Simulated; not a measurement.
Program: an electronic-structure code. Geometries: PBE0-D4/def2-TZVP. ΔE: electronic, gas phase. CCSD(T)/CBS is the MP2 limit (def2-TZVPP, def2-QZVPP) plus CCSD(T) − MP2 in def2-TZVPP, frozen cores. DFT in def2-TZVPP. B3LYP here is the variant with VWN-RPA as its local correlation; programs differ in this. For Ga outer-core shells are correlated without core-valence functions, which leaves a few kJ/mol of doubt a bond. Scalar relativity is left out up to krypton. One conformer a species, not always the lowest.

Consider the redistribution: `C[SiH2][GaH][Cl]` + `CC(C)[O][Al]([F])[Cl]` → `CC(C)[O][GaH][Cl]` + `C[SiH2][Al]([F])[Cl]`.

`C[SiH2][GaH][Cl]`:

```xyz
10

C     0.498   -0.470    1.549
Si   -0.673   -0.292    0.092
Ga    0.295    0.867   -1.783
Cl   -1.033    1.086   -3.478
H     1.392   -1.030    1.267
H     0.009   -1.001    2.369
H     0.815    0.507    1.919
H    -1.110   -1.632   -0.391
H    -1.895    0.459    0.496
H     1.703    1.507   -2.039
```

`CC(C)[O][Al]([F])[Cl]`:

```xyz
14

C     0.180   -0.552    1.449
C    -0.673   -0.379    0.208
C    -1.163    1.046    0.044
O     0.039   -0.791   -0.942
Al    1.432   -0.322   -1.724
F     2.363    0.917   -1.181
Cl    2.029   -1.317   -3.438
H    -0.388   -0.310    2.349
H     0.529   -1.584    1.532
H     1.050    0.111    1.410
H    -1.541   -1.044    0.281
H    -1.781    1.345    0.894
H    -1.761    1.143   -0.864
H    -0.316    1.737   -0.017
```

`CC(C)[O][GaH][Cl]`:

Cartesian coordinates in Å:
```
C 1.114 -1.045 0.103
C 0.634 0.279 -0.459
C 0.441 1.328 0.618
O -0.539 0.114 -1.235
Ga -2.143 -0.443 -0.754
Cl -2.526 -0.987 1.290
H 0.402 -1.435 0.837
H 2.079 -0.927 0.601
H 1.230 -1.778 -0.697
H 1.389 0.646 -1.166
H 0.084 2.263 0.179
H -0.285 0.990 1.363
H 1.383 1.531 1.134
H -3.262 -0.536 -1.813
```

`C[SiH2][Al]([F])[Cl]`:

Z-matrix (Å, degrees):
```
C
Si 1 1.877
H 1 1.092 2 110.9
H 1 1.092 2 110.9 3 119.9
H 1 1.092 2 110.4 3 -120.1
Al 2 2.437 1 113.0 3 -60.0
H 2 1.491 1 110.7 3 60.9
H 2 1.491 1 110.6 3 179.1
Cl 6 2.093 2 123.0 1 179.2
F 6 1.648 2 120.9 1 -0.9
```

```csv
level,ΔE (kJ/mol),difference from CCSD(T)/CBS
PBE-D4,67.2,-8.2
B3LYP-D4,78.5,3.1
ωB97X-V,73.1,-2.3
ωB97M-V,80.3,4.9
B2PLYP,77.8,2.4
PBE,68.9,-6.5
PBE0,74.6,-0.8
HF/def2-TZVPP,86.8,11.4
MP2/def2-TZVPP,74.4,-1.0
SCS-MP2/def2-TZVPP,75.2,-0.2
CCSD/def2-TZVPP,76.4,1.0
CCSD(T)/def2-TZVPP,72.4,-3.0
HF/def2-QZVPP,86.9,11.5
SCS-MP2/def2-QZVPP,76.7,1.3
HF/CBS(def2),86.9,11.5
MP2/CBS(def2),77.4,2.0
CCSD(T)/CBS,75.4,0
```

Largest T1 diagnostic among the species: 0.013.

In def2-TZVPP, CCSD(T) changes the Hartree–Fock value by −14.4 kJ/mol (the triples alone add −3.9 kJ/mol) and MP2 changes it by −12.4 kJ/mol. From PBE to PBE0 (25 % exact exchange), in def2-TZVPP and without D4, ΔE moves by +5.7 kJ/mol.

CCSD(T)/CBS has its own doubt, a few kJ/mol and more with outer-core shells, so smaller differences from it don't rank the levels.

Wall times of runs on species here (10 to 14 atoms): PBE-D4/def2-TZVPP single point (4 runs), 2.4 to 9.1 s each on 2 to 4 threads, plus one NVIDIA H100 GPU for 2 of the runs; B3LYP-D4/def2-TZVPP single point (4 runs), 2.5 to 11 s each on 2 to 4 threads, plus one NVIDIA H100 GPU for 2 of the runs; wB97M-V/def2-TZVPP single point (4 runs), 6 to 21 s each on 2 to 4 threads, plus one NVIDIA H100 GPU for 2 of the runs; B97M-V/def2-TZVPP single point, 14 s on 2 threads; PBE0-D4/def2-TZVP relaxation (4 runs), 30 s to 2.1 min each on 2 to 4 threads, plus one NVIDIA H100 GPU for 2 of the runs; PBE0-D4/def2-TZVP vibrational analysis, 4.2 min on 2 threads. They ran on various AMD EPYC, Arm Neoverse and Intel Xeon processors. The hosts and some GPUs were shared, so the times are rough. The program was a development build.
